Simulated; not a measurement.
Results at the PBE0-D4/def2-TZVP geometry: HOMO–LUMO gap (PBE0/def2-TZVPP) 6.36 eV; LUMO energy (B3LYP/def2-TZVPP) -0.66 eV; size of the dipole moment (PBE/def2-TZVPP) 1.78 D.

Each molecule was computed in one conformer, which needn't be the lowest.

Task: Which molecule gave them?
A. `CC(C)[O][GaH][Cl]`
B. `[OH][GaH][SH]`
C. `C[CH](C)[Ga]([OH])[CH](C)C`
D. `[CH3][Ga]([F])[F]`

Result: C. The others give `[CH3][Ga]([F])[F]`: 8.85, -1.15, 3.41; `[OH][GaH][SH]`: 6.80, -1.13, 1.64; `CC(C)[O][GaH][Cl]`: 7.09, -1.32, 1.03.

B3LYP here is the variant with VWN-RPA as its local correlation; programs differ in this.

Wall times of runs on species here: PBE0-D4/def2-TZVP vibrational analysis (2 runs), 51 to 89 s each. They ran on 2 to 4 threads (processor not recorded). Development build of the program.
